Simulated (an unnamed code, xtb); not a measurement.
One start, two levels: [HfCl3(OSiH3)]+ (intended: bonds 3 Cl–Hf, 1 Hf–O, 3 H–Si, 1 O–Si), bond Si6-H9 stretched by 1.4 A.

```xyz
9

Hf    -0.0779     1.2347     0.8630
Cl    -0.9187     3.2973     0.5414
Cl     1.3512     1.4202     2.5858
Cl    -1.7566    -0.0727     1.5797
O      0.6421     0.3662    -0.6073
Si     0.5451    -1.1825    -1.0923
H      1.1494    -2.0188    -0.0383
H      1.2958    -1.2393    -2.3438
H     -2.2304    -1.8053    -1.4886
```
Charge +1, spin multiplicity 2.

With GFN2-xTB in xtb the first stationary point (minimum) lies 1.88 eV below the start; the intended bonds are there, and Hf–O–Si stays strongly bent, as in the start, which puts Si within the distance cutoff of Hf; point group C1.

What does B3LYP (VWN5)/def2-TZVP with def2 ECPs, unrestricted as run in the unnamed code give from the same start?

A different structure: the first stationary point (minimum) lies 2.39 eV below the start; the intended bonds are there, but Hf–O–Si opens to nearly linear, so the short Hf1···Si6 contact is lost; point group Cs.
Bonds (Å): Hf1–Cl2 2.317, Hf1–Cl3 2.348, Hf1–Cl4 2.317, Hf1–O5 2.010, O5–Si6 1.644, Si6–H7 1.475, Si6–H8 1.475, Si6–H9 1.549; angles (°): Cl2–Hf1–Cl3 113.0, Cl2–Hf1–Cl4 112.7, Cl2–Hf1–O5 108.6, Cl3–Hf1–Cl4 113.0, Cl3–Hf1–O5 100.0, Cl4–Hf1–O5 108.7, Hf1–O5–Si6 179.2, O5–Si6–H7 111.7, O5–Si6–H8 111.7, O5–Si6–H9 97.2, H7–Si6–H8 119.0, H7–Si6–H9 107.4, H8–Si6–H9 107.5. Spin–orbit coupling is left out, which matters for heavy atoms. The multiplicity was held at 2; other spin states were not compared, and one may lie lower.
GFN2-xTB: This xTB method has no spin polarisation; the multiplicity only sets the occupations.
B3LYP (VWN5): <S²> = 0.76. Bonds are judged by distance (1.2 times the sum of covalent radii, 1.32 for bridging hydrogen, 1.5 where pieces are held stiffly; atoms across a flat four-ring of two O, N, S or halogen bridges, and doubly bridged s-block atoms, are not joined).
